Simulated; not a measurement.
`C[C@H]1[SiH2][C@@H]1Cl` → `[SiH3]C1(Cl)CC1`  (isomerisation)

Isolated molecules relaxed with PBE0-D4/def2-TZVP; ΔE leaves out vibrations. CCSD(T)/CBS adds triple-zeta CCSD(T) − MP2 to the extrapolated MP2 energy (def2 sets, frozen cores).

`C[C@H]1[SiH2][C@@H]1Cl`:

Z-matrix (Å, degrees):
```
C
C 1 1.507
H 1 1.095 2 111.0
H 1 1.092 2 111.1 3 -120.3
H 1 1.093 2 111.5 3 120.0
Si 2 1.862 1 126.3 3 -151.8
C 2 1.531 1 118.3 3 -72.7
H 2 1.089 1 114.1 3 61.9
H 6 1.476 2 118.6 1 -147.4
H 6 1.479 2 120.4 1 6.0
Cl 7 1.762 2 118.1 1 123.5
H 7 1.086 2 114.3 1 -8.6
```

`[SiH3]C1(Cl)CC1`:

```xyz
12

Si    1.650    0.331    0.135
C     0.001   -0.511   -0.084
Cl    0.174   -2.252   -0.362
C    -1.210   -0.074    0.686
C    -1.138    0.168   -0.786
H     2.481    0.157   -1.082
H     1.385    1.779    0.357
H     2.361   -0.231    1.311
H    -1.103    0.765    1.364
H    -1.871   -0.858    1.034
H    -0.980    1.178   -1.147
H    -1.751   -0.453   -1.427
```

| species | CCSD(T)/def2-SVP energy (Eh) |
| --- | --- |
| `C[C@H]1[SiH2][C@@H]1Cl` | -866.47190 |
| `[SiH3]C1(Cl)CC1` | -866.48416 |

Question: Work out ΔE.

Answer: ΔE = (-866.48416) − (-866.47190) = -0.01226 Eh = -7.7 kcal/mol. CCSD(T)/CBS gives -4.9 kcal/mol.

Largest T1 diagnostic among the species: 0.011.

From PBE to PBE0 (25 % exact exchange), in def2-TZVPP and without D4, ΔE moves by −1.4 kcal/mol. At CCSD(T), def2-SVP lies −2.8 kcal/mol from the extrapolated value and def2-TZVPP −0.6 kcal/mol.

Wall-clock times of runs on species here (12 atoms): PBE0-D4/def2-TZVPP single point (2 runs), 3.6 to 4.1 s each; CCSD(T)/def2-SVP single point (2 runs), 4.9 to 6.5 s each; PBE0-D4/def2-TZVP relaxation (2 runs), 29 to 41 s each; CCSD(T)/def2-TZVPP single point (2 runs), 2.9 to 6.6 min each; PBE0-D4/def2-TZVP vibrational analysis (2 runs), 3.3 to 11 min each. They ran on 4 threads (processor not recorded). The program was a development build.
